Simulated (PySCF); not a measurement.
PySCF job for AlOBr, SMILES [O]=[Al][Br], PBE/def2-TZVPD. Geometry: r2SCAN-D4/def2-TZVP.

```python
import numpy as np
from pyscf import gto, scf, dft, lo
from pyscf.data import radii
from pyscf.prop.polarizability import rks as pol

mol = gto.M(
    atom='''
    Al    0.00000000    0.00000000   -1.15636902
    O     0.00000000    0.00000000   -2.75576179
    Br    0.00000000    0.00000000    1.05939691
    ''',
    basis='def2-TZVPD',
    charge=0,
    spin=0,
    symmetry=True,
    symmetry_subgroup='C2v',
    max_memory=1600,
    verbose=4,
)
mf = dft.RKS(mol, xc='pbe').density_fit(auxbasis='def2-universal-jkfit')
mf.grids.level = 3
mf.conv_tol = 1e-10
mf.max_cycle = 100
mf.kernel()
mf.analyze()

# [left out here: the lines that compute and print the populations, bond orders and multipoles]
```

It prints:

```
[...]
MO #16 (A1 #10), energy= -2.53304669665468 occ= 2
MO #17 (B1 #4), energy= -2.53124622314129 occ= 2
MO #18 (B2 #4), energy= -2.53124622314128 occ= 2
MO #19 (A2 #1), energy= -2.52657794106425 occ= 2
MO #20 (A1 #11), energy= -2.52657105989523 occ= 2
MO #21 (A1 #12), energy= -0.791753551886449 occ= 2
MO #22 (A1 #13), energy= -0.750889313336558 occ= 2
MO #23 (A1 #14), energy= -0.400365457262161 occ= 2
MO #24 (B1 #5), energy= -0.321620229245678 occ= 2
MO #25 (B2 #5), energy= -0.321620229245683 occ= 2
MO #26 (A1 #15), energy= -0.28209992111924 occ= 2
MO #27 (B1 #6), energy= -0.24078437760849 occ= 2
MO #28 (B2 #6), energy= -0.24078437760849 occ= 2
MO #29 (A1 #16), energy= -0.130288491580316 occ= 0
MO #30 (B1 #7), energy= -0.0619626249923417 occ= 0
MO #31 (B2 #7), energy= -0.06196262499234 occ= 0
MO #32 (A1 #17), energy= -0.00287176039671968 occ= 0
MO #33 (A1 #18), energy= 0.0131529098138343 occ= 0
MO #34 (B1 #8), energy= 0.0199445998091008 occ= 0
MO #35 (B2 #8), energy= 0.019944599809099 occ= 0
MO #36 (A2 #2), energy= 0.0372127387175967 occ= 0
MO #37 (A1 #19), energy= 0.0372127478070791 occ= 0
MO #38 (A1 #20), energy= 0.0529229576377919 occ= 0
MO #39 (B1 #9), energy= 0.0945177149354191 occ= 0
MO #40 (B2 #9), energy= 0.0945177149354208 occ= 0
MO #41 (A1 #21), energy= 0.10552208770364 occ= 0
MO #42 (A1 #22), energy= 0.121783014280467 occ= 0
MO #43 (A1 #23), energy= 0.126483005734372 occ= 0
MO #44 (A2 #3), energy= 0.126483006618841 occ= 0
MO #45 (B1 #10), energy= 0.149715616989496 occ= 0
MO #46 (B2 #10), energy= 0.149715616989511 occ= 0
MO #47 (B1 #11), energy= 0.163535034192497 occ= 0
MO #48 (B2 #11), energy= 0.163535034192503 occ= 0
MO #49 (A1 #24), energy= 0.169858591314872 occ= 0
MO #50 (A1 #25), energy= 0.180143612073442 occ= 0
MO #51 (A1 #26), energy= 0.206362705880426 occ= 0
MO #52 (A2 #4), energy= 0.206362820349997 occ= 0
MO #53 (B1 #12), energy= 0.220377596241171 occ= 0
MO #54 (B2 #12), energy= 0.220377596241162 occ= 0
MO #55 (A1 #27), energy= 0.267777878492851 occ= 0
MO #56 (B1 #13), energy= 0.305862649759778 occ= 0
MO #57 (B2 #13), energy= 0.305862649759773 occ= 0
MO #58 (A1 #28), energy= 0.315407961202947 occ= 0
MO #59 (A1 #29), energy= 0.333275403042282 occ= 0
MO #60 (A2 #5), energy= 0.404926691595421 occ= 0
MO #61 (A1 #30), energy= 0.404926759725173 occ= 0
MO #62 (B1 #14), energy= 0.425245937142336 occ= 0
MO #63 (B2 #14), energy= 0.425245937142407 occ= 0
MO #64 (A2 #6), energy= 0.431300238293614 occ= 0
MO #65 (A1 #31), energy= 0.431300251061059 occ= 0
MO #66 (A1 #32), energy= 0.467851399486989 occ= 0
MO #67 (B1 #15), energy= 0.469926310876629 occ= 0
MO #68 (B2 #15), energy= 0.469926310876634 occ= 0
MO #69 (A1 #33), energy= 0.489722366213518 occ= 0
MO #70 (B1 #16), energy= 0.537575700011082 occ= 0
MO #71 (B2 #16), energy= 0.537575700011088 occ= 0
MO #72 (A1 #34), energy= 0.545088478164686 occ= 0
MO #73 (A1 #35), energy= 0.684900028316129 occ= 0
MO #74 (B1 #17), energy= 0.690754624755026 occ= 0
MO #75 (B2 #17), energy= 0.690754624755026 occ= 0
MO #76 (A2 #7), energy= 0.738105158839228 occ= 0
MO #77 (A1 #36), energy= 0.738105658538146 occ= 0
MO #78 (B1 #18), energy= 0.769304217697755 occ= 0
MO #79 (B2 #18), energy= 0.769304217697801 occ= 0
MO #80 (A2 #8), energy= 0.809930284432103 occ= 0
MO #81 (A1 #37), energy= 0.809930475281054 occ= 0
MO #82 (A1 #38), energy= 0.845683066757752 occ= 0
MO #83 (B1 #19), energy= 0.872990786656443 occ= 0
MO #84 (B2 #19), energy= 0.872990786656425 occ= 0
MO #85 (A1 #39), energy= 0.886118707764123 occ= 0
MO #86 (B1 #20), energy= 0.964453234107033 occ= 0
MO #87 (B2 #20), energy= 0.964453234107015 occ= 0
MO #88 (A1 #40), energy= 1.03774071084866 occ= 0
MO #89 (A1 #41), energy= 1.09483856896301 occ= 0
MO #90 (A1 #42), energy= 1.28847370900063 occ= 0
MO #91 (A1 #43), energy= 1.40762893484764 occ= 0
MO #92 (A2 #9), energy= 1.40762952823883 occ= 0
MO #93 (B1 #21), energy= 1.41118401453176 occ= 0
MO #94 (B2 #21), energy= 1.41118401453175 occ= 0
MO #95 (B1 #22), energy= 1.44393329347921 occ= 0
MO #96 (B2 #22), energy= 1.44393329347922 occ= 0
MO #97 (A2 #10), energy= 1.48982580821233 occ= 0
MO #98 (A1 #44), energy= 1.48982663687259 occ= 0
MO #99 (A1 #45), energy= 1.51697517298363 occ= 0
MO #100 (B1 #23), energy= 1.62182188127949 occ= 0
MO #101 (B2 #23), energy= 1.62182188127957 occ= 0
MO #102 (B1 #24), energy= 1.68904756280319 occ= 0
MO #103 (B2 #24), energy= 1.68904756280331 occ= 0
MO #104 (A2 #11), energy= 1.72799168010937 occ= 0
MO #105 (A1 #46), energy= 1.72799264075007 occ= 0
MO #106 (A1 #47), energy= 1.73575458283996 occ= 0
MO #107 (B1 #25), energy= 1.91519843959904 occ= 0
MO #108 (B2 #25), energy= 1.91519843959903 occ= 0
MO #109 (A1 #48), energy= 2.05026205707116 occ= 0
MO #110 (A1 #49), energy= 2.20648943035098 occ= 0
MO #111 (B1 #26), energy= 2.28073237784812 occ= 0
MO #112 (B2 #26), energy= 2.28073237784811 occ= 0
MO #113 (B1 #27), energy= 2.84951861777353 occ= 0
MO #114 (B2 #27), energy= 2.8495186177735 occ= 0
MO #115 (A1 #50), energy= 2.95386834808491 occ= 0
MO #116 (A1 #51), energy= 3.0835009405723 occ= 0
MO #117 (A1 #52), energy= 3.71855738485344 occ= 0
MO #118 (A1 #53), energy= 3.98796319015956 occ= 0
MO #119 (A2 #12), energy= 3.98798026358893 occ= 0
MO #120 (B1 #28), energy= 4.03348541698522 occ= 0
MO #121 (B2 #28), energy= 4.03348541698521 occ= 0
MO #122 (A1 #54), energy= 4.20535168105916 occ= 0
MO #123 (B1 #29), energy= 5.07416788607456 occ= 0
MO #124 (B2 #29), energy= 5.07416788607454 occ= 0
MO #125 (A1 #55), energy= 5.10523736876513 occ= 0
MO #126 (A2 #13), energy= 5.10523906021532 occ= 0
MO #127 (B1 #30), energy= 5.17962264383101 occ= 0
MO #128 (B2 #30), energy= 5.17962264383101 occ= 0
MO #129 (A1 #56), energy= 5.29024286258831 occ= 0
MO #130 (A1 #57), energy= 6.30175684857956 occ= 0
MO #131 (A2 #14), energy= 6.30177160160774 occ= 0
MO #132 (B1 #31), energy= 6.52705688878234 occ= 0
MO #133 (B2 #31), energy= 6.52705688878233 occ= 0
MO #134 (A1 #58), energy= 6.72636279403545 occ= 0
MO #135 (A1 #59), energy= 7.18221249807052 occ= 0
MO #136 (A1 #60), energy= 7.72282676061179 occ= 0
MO #137 (B1 #32), energy= 9.12204191646851 occ= 0
MO #138 (B2 #32), energy= 9.12204191646852 occ= 0
MO #139 (A1 #61), energy= 10.0519209963632 occ= 0
MO #140 (A1 #62), energy= 43.3351555552975 occ= 0
 ** Mulliken pop on meta-lowdin orthogonal AOs  **
 ** Mulliken pop  **
pop of  0 Al 1s           1.99996
pop of  0 Al 2s           1.99916
pop of  0 Al 3s           0.70087
pop of  0 Al 4s           0.00962
pop of  0 Al 5s           0.00021
pop of  0 Al 6s           0.00028
pop of  0 Al 2px          1.99967
pop of  0 Al 2py          1.99967
pop of  0 Al 2pz          1.99967
pop of  0 Al 3px          0.41460
pop of  0 Al 3py          0.41460
pop of  0 Al 3pz          0.45629
pop of  0 Al 4px          0.00382
pop of  0 Al 4py          0.00382
pop of  0 Al 4pz          0.01593
pop of  0 Al 5px          0.00046
pop of  0 Al 5py          0.00046
pop of  0 Al 5pz          0.00103
pop of  0 Al 6px          0.00011
pop of  0 Al 6py          0.00011
pop of  0 Al 6pz          0.00090
pop of  0 Al 3dxy         0.00000
pop of  0 Al 3dyz         0.01599
pop of  0 Al 3dz^2        0.00424
pop of  0 Al 3dxz         0.01599
pop of  0 Al 3dx2-y2      0.00000
pop of  0 Al 4dxy         0.00000
pop of  0 Al 4dyz         0.00080
pop of  0 Al 4dz^2        0.00090
pop of  0 Al 4dxz         0.00080
pop of  0 Al 4dx2-y2      0.00000
pop of  0 Al 5dxy         0.00000
pop of  0 Al 5dyz         0.00147
pop of  0 Al 5dz^2        0.00125
pop of  0 Al 5dxz         0.00147
pop of  0 Al 5dx2-y2      0.00000
pop of  0 Al 4f-3         0.00000
pop of  0 Al 4f-2         0.00000
pop of  0 Al 4f-1         0.00235
pop of  0 Al 4f+0         0.00143
pop of  0 Al 4f+1         0.00235
pop of  0 Al 4f+2         0.00000
pop of  0 Al 4f+3         0.00000
pop of  1 O 1s            1.99993
pop of  1 O 2s            1.77387
pop of  1 O 3s            0.00333
pop of  1 O 4s            0.00099
pop of  1 O 5s            0.00048
pop of  1 O 6s            0.00014
pop of  1 O 2px           1.66575
pop of  1 O 2py           1.66575
pop of  1 O 2pz           1.58275
pop of  1 O 3px           0.00323
pop of  1 O 3py           0.00323
pop of  1 O 3pz           0.00236
pop of  1 O 4px           0.00042
pop of  1 O 4py           0.00042
pop of  1 O 4pz           0.00069
pop of  1 O 5px           0.00133
pop of  1 O 5py           0.00133
pop of  1 O 5pz           0.00058
pop of  1 O 3dxy          0.00000
pop of  1 O 3dyz          0.00315
pop of  1 O 3dz^2         0.00590
pop of  1 O 3dxz          0.00315
pop of  1 O 3dx2-y2       0.00000
pop of  1 O 4dxy          0.00000
pop of  1 O 4dyz          0.00059
pop of  1 O 4dz^2         0.00115
pop of  1 O 4dxz          0.00059
pop of  1 O 4dx2-y2       0.00000
pop of  1 O 5dxy          0.00000
pop of  1 O 5dyz          0.00008
pop of  1 O 5dz^2         0.00003
pop of  1 O 5dxz          0.00008
pop of  1 O 5dx2-y2       0.00000
pop of  1 O 4f-3          0.00000
pop of  1 O 4f-2          0.00000
pop of  1 O 4f-1          0.00014
pop of  1 O 4f+0          0.00022
pop of  1 O 4f+1          0.00014
pop of  1 O 4f+2          0.00000
pop of  1 O 4f+3          0.00000
pop of  2 Br 1s           1.99997
pop of  2 Br 2s           1.99922
pop of  2 Br 3s           1.99882
pop of  2 Br 4s           1.88293
pop of  2 Br 5s           0.00194
pop of  2 Br 6s           0.00195
pop of  2 Br 7s           0.00079
pop of  2 Br 2px          1.99998
pop of  2 Br 2py          1.99998
pop of  2 Br 2pz          1.99998
pop of  2 Br 3px          1.99974
pop of  2 Br 3py          1.99974
pop of  2 Br 3pz          1.99966
pop of  2 Br 4px          1.87783
pop of  2 Br 4py          1.87783
pop of  2 Br 4pz          1.53630
pop of  2 Br 5px          0.00228
pop of  2 Br 5py          0.00228
pop of  2 Br 5pz          0.00213
pop of  2 Br 6px          0.00048
pop of  2 Br 6py          0.00048
pop of  2 Br 6pz          0.00046
pop of  2 Br 7px          0.00023
pop of  2 Br 7py          0.00023
pop of  2 Br 7pz          0.00045
pop of  2 Br 3dxy         1.99989
pop of  2 Br 3dyz         1.99987
pop of  2 Br 3dz^2        1.99985
pop of  2 Br 3dxz         1.99987
pop of  2 Br 3dx2-y2      1.99989
pop of  2 Br 4dxy         0.00009
pop of  2 Br 4dyz         0.00404
pop of  2 Br 4dz^2        0.00930
pop of  2 Br 4dxz         0.00404
pop of  2 Br 4dx2-y2      0.00009
pop of  2 Br 5dxy         0.00001
pop of  2 Br 5dyz         0.00080
pop of  2 Br 5dz^2        0.00085
pop of  2 Br 5dxz         0.00080
pop of  2 Br 5dx2-y2      0.00001
pop of  2 Br 6dxy         0.00000
pop of  2 Br 6dyz         0.00014
pop of  2 Br 6dz^2        0.00013
pop of  2 Br 6dxz         0.00014
pop of  2 Br 6dx2-y2      0.00000
pop of  2 Br 7dxy         0.00000
pop of  2 Br 7dyz         0.00019
pop of  2 Br 7dz^2        0.00003
pop of  2 Br 7dxz         0.00019
pop of  2 Br 7dx2-y2      0.00000
pop of  2 Br 4f-3         0.00000
pop of  2 Br 4f-2         0.00000
pop of  2 Br 4f-1         0.00048
pop of  2 Br 4f+0         0.00107
pop of  2 Br 4f+1         0.00048
pop of  2 Br 4f+2         0.00000
pop of  2 Br 4f+3         0.00000
 [note: PySCF takes these on meta-Lowdin orbitals]
 ** Mulliken atomic charges  **
charge of    0Al =      0.92972
charge of    1O =     -0.72179
charge of    2Br =     -0.20793
Dipole moment(X, Y, Z, Debye):  0.00000,  0.00000,  4.08358
Mulliken charges [ 0.3892 -0.2052 -0.184 ] spin [0. 0. 0.]
lowdin charges [ 0.1164 -0.4672  0.3508] spin [0. 0. 0.]
meta_lowdin charges [ 0.9297 -0.7218 -0.2079] spin [0. 0. 0.]
IAO charges [ 0.9649 -0.7488 -0.216 ] spin [0. 0. 0.]
bond order Al1-O2: Mayer 2.196, Wiberg (Lowdin) 2.599
bond order Al1-Br3: Mayer 1.115, Wiberg (Lowdin) 2.181
bond order O2-Br3: Mayer 0.050, Wiberg (Lowdin) 0.319
dipole / D [0.     0.     4.0836] traceless quadrupole (Buckingham) / D A [[  8.9423   0.       0.    ]
 [  0.       8.9423   0.    ]
 [  0.       0.     -17.8845]]
ESP charges [ 0.7439 -0.647  -0.097 ]
Isotropic polarizability 56.033802787
Polarizability anisotropy 29.6240740794
```

The run converged.
